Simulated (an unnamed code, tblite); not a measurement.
Removing and adding an electron: Cu(CNMe)H (C₂H₄CuN). Charge 0, multiplicity 1. Geometry: PBE0-D4/def2-SVP. The unnamed code, gas phase; energy differences of separate SCF runs; the oxidised species was run as a doublet alone; the reduced species was run as a doublet alone.

```xyz
8

Cu    0.136   -1.931   -1.986
C     0.048   -0.638   -0.656
N    -0.016    0.175    0.178
C    -0.080    1.152    1.186
H     0.183    0.708    2.157
H    -1.099    1.564    1.246
H     0.622    1.968    0.963
H     0.206   -2.999   -3.086
```

The xTB rows come from tblite. HOMO above LUMO, or a gap near zero within one spin, warns that the state may not be the lowest or that an electron is smeared out.

Estimate orbital energies and vertical ionisation energies and electron affinities at: GFN1-xTB; GFN2-xTB; PBE-D4/def2-TZVP; PBE-D4/def2-TZVPD; r2SCAN-D4/def2-TZVP; r2SCAN-D4/def2-TZVPD; PBE0-D4/def2-TZVP; PBE0-D4/def2-TZVPD.


```csv
level,−HOMO (eV),vertical IE (eV),−LUMO (eV),vertical EA (eV),HOMO–LUMO gap (eV),IE − EA (eV),remarks
GFN1-xTB,10.30,13.26,7.85,4.53,2.45,8.72,–
GFN2-xTB,8.48,12.98,7.05,3.32,1.43,9.66,–
PBE-D4/def2-TZVP,4.97,8.31,1.86,–,3.12,–,–
PBE-D4/def2-TZVPD,4.99,–,1.96,-0.31,3.03,–,"HOMO above zero (-1 doublet), gap within one spin near zero (-1 doublet)"
r2SCAN-D4/def2-TZVP,5.08,8.21,1.67,–,3.41,–,–
r2SCAN-D4/def2-TZVPD,5.09,–,1.75,-0.44,3.34,–,HOMO above zero (-1 doublet)
PBE0-D4/def2-TZVP,5.96,8.11,0.91,–,5.05,–,–
PBE0-D4/def2-TZVPD,5.98,–,1.06,-0.46,4.91,–,HOMO above zero (-1 doublet)
```

   A HOMO above zero means that the electron is unbound at that level or that self-interaction error raises the level; the energy of removing that electron tells which. Raw xTB energy differences between charge states are shifted by several eV; the methods need an empirical correction for them. A negative affinity means that the extra electron isn't bound; its size then hangs on the basis.

Timing: runs behind this (inputs of 8 atoms), on Arm Neoverse V1. For example: PBE0-D4/def2-TZVP single point in the unnamed code (2 runs), 2 to 4.6 s each on 4 threads; PBE-D4/def2-TZVPD single point in the unnamed code (2 runs), 2.3 to 14 s each on 4 threads; r2SCAN-D4/def2-TZVPD single point in the unnamed code (2 runs), 6 to 50 s each on 4 threads. The hosts were shared, so the times are rough. The unnamed code was a development build.
